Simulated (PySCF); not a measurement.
## Ra: excitation energy

Ra [Rn] 7s2 (1S) → Ra [Rn] 7s1 7p1 (3P), as a difference of total energies. Calculation: PySCF 2.14, in aug-cc-pVTZ-X2C; scalar relativity by spin-free X2C-1e. Correlated levels: valence: [Rn] frozen. The calculations carry no spin-orbit coupling.

```csv
method,excitation energy (eV)
UHF,1.096
MP2 (valence),1.477
SCS-MP2 (valence),1.590
CCSD (valence),1.577
```

Question: How much does correlation contribute at MP2 (valence)?

Answer: 1.477 − (1.096) = 0.381 eV, measured against UHF.

Errors of the correlated levels include the incompleteness of this basis and the frozen core.

With two correlated electrons CCSD is exact in that space.

For comparison: 1.908 eV (measured; NIST levels, between the centres of gravity of the two terms).
